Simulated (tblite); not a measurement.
CH15N2OPSi4.
Cartesian coordinates in Å at the GFN2-xTB level; atoms count from 1:
```
atom  x, y, z in Å
C1    -0.7182   -2.7408    0.9309
N2    -0.8563   -1.8041   -0.1574
Si3   -0.6219   -0.1125    0.0328
P4    -1.9346    0.7491    1.6186
O5    -1.1009    0.4619   -1.4101
Si6   -1.0252    1.7904   -2.3326
N7     1.0256    0.4018    0.3049
Si8    2.2352   -0.4367   -0.6216
Si9    1.2867    1.8966    1.1653
H10    0.3247   -3.0115    1.1298
H11   -1.1289   -2.2848    1.8306
H12   -1.2808   -3.6500    0.7127
H13   -0.5686   -2.2003   -1.0398
H14   -2.9853   -0.1127    1.3656
H15   -1.4471   -0.0520    2.6356
H16   -1.7109    1.3433   -3.5415
H17    0.3767    2.1327   -2.5775
H18   -1.7136    2.8817   -1.6441
H19    2.2371   -1.8431   -0.1992
H20    3.5176    0.1863   -0.3146
H21    1.9415   -0.3636   -2.0559
H22    0.7894    1.7184    2.5345
H23    2.7321    2.1105    1.1627
H24    0.5905    2.9989    0.4930
```

Calculated harmonic vibrations of the isolated species, GFN2-xTB (tblite), most abundant isotopes, no scaling. Errors from tens to a few hundred cm⁻¹ against measured bands are possible. Modes of hydrogen on phosphorus and silicon can be 10 to 20 % off. One conformer, not necessarily the lowest.

Harmonic wavenumbers (cm⁻¹): 28.6, 43.4, 60.2, 63.2, 74.3, 77.9, 92.4, 107.2, 132.3, 137.1, 154.7, 160.0, 173.9, 186.3, 233.3, 244.0, 265.6, 332.2, 429.4, 489.8, 546.3, 556.2, 574.0, 578.1, 599.5, 610.2, 614.5, 661.8, 694.8, 713.7, 747.0, 756.9, 768.7, 770.2, 785.4, 787.8, 794.6, 810.9, 819.2, 833.8, 943.7, 995.7, 1050.3, 1058.1, 1110.5, 1144.9, 1158.6, 1345.3, 1416.6, 1485.7, 1498.0, 2199.6, 2208.0, 2215.4, 2227.2, 2239.5, 2258.3, 2267.8, 2281.9, 2295.7, 2303.7, 2388.1, 2907.3, 2978.9, 3009.1, 3436.2.

A = 661.5, B = 645.4, C = 570.2 MHz; mass 214.000 u (most abundant isotopes); point group C1, symmetry number 1.

Problem. What is the zero-point energy?

Solution. Half the sum of the wavenumbers: 33967 cm⁻¹ = 406.33 kJ/mol.

Problem. What is S at 200 K and 1 bar for an ideal gas of classical rigid rotors and harmonic oscillators?

Solution. Translation 167.48, rotation 127.06, vibration 193.00: S = 487.5 J/(mol K).

Problem. And Cp and H(200 K) − H(0)?

Solution. Cp = 206.45 J/(mol K), of which vibrations give 173.20 (their classical limit is 66 R = 548.8); H(200 K) − H(0) = 26.30 kJ/mol without the zero-point energy, 19.65 from vibrations.

Problem. What must be added to the electronic energy to get the Gibbs energy at 200 K and 1 bar?

Solution. ZPE + [H(200 K) − H(0)] − T·S = 406.33 + 26.30 − 97.51 = 335.12 kJ/mol.

Problem. Blend soft modes into free rotors: weight 1/[1 + (100 cm⁻¹/ν̃)⁴] for the oscillator and the rest for a rotor with moment μB/(μ + B), μ = h/(8π²ν), B = 10⁻⁴⁴ kg m². What vibrational entropy results?

Solution. 174.59 J/(mol K) in place of 193.00, which changes −T·S at 200 K by +3.68 kJ/mol.

Problem. Which modes carry the vibrational entropy at 200 K?

Solution. 28.6 cm⁻¹: 21.48; 43.4 cm⁻¹: 18.03; 60.2 cm⁻¹: 15.34; 63.2 cm⁻¹: 14.94; 74.3 cm⁻¹: 13.62; 77.9 cm⁻¹: 13.24 J/(mol K); the other 60 give 96.37 together.

Problem. How do the functions run with temperature in this model?

Solution. 
| T (K) | S (J/(mol K)) | Cp (J/(mol K)) | H − H(0) (kJ/mol) | G − H(0) (kJ/mol) | ln q(vib) |
| --- | --- | --- | --- | --- | --- |
| 100 | 369.8 | 140.7 | 8.95 | -28.04 | 5.07 |
| 300 | 583.4 | 269.0 | 50.16 | -124.86 | 17.01 |
| 500 | 743.5 | 357.9 | 113.59 | -258.15 | 27.01 |
| 800 | 930.5 | 437.0 | 233.88 | -510.51 | 39.78 |
| 1000 | 1031.9 | 471.0 | 324.87 | -706.99 | 47.17 |

q(vib) and H(0) count from the zero-point level.

Hindered rotation and anharmonicity are outside this model. Other conformers, if any are populated, would add a mixing term that is left out. The structure is chiral; the term R ln 2 for an equal mix with its mirror image is left out.

The run took 2.8 s wall on Intel Xeon Platinum 8488C, one thread, shared host. The figure is for the frequency step alone.
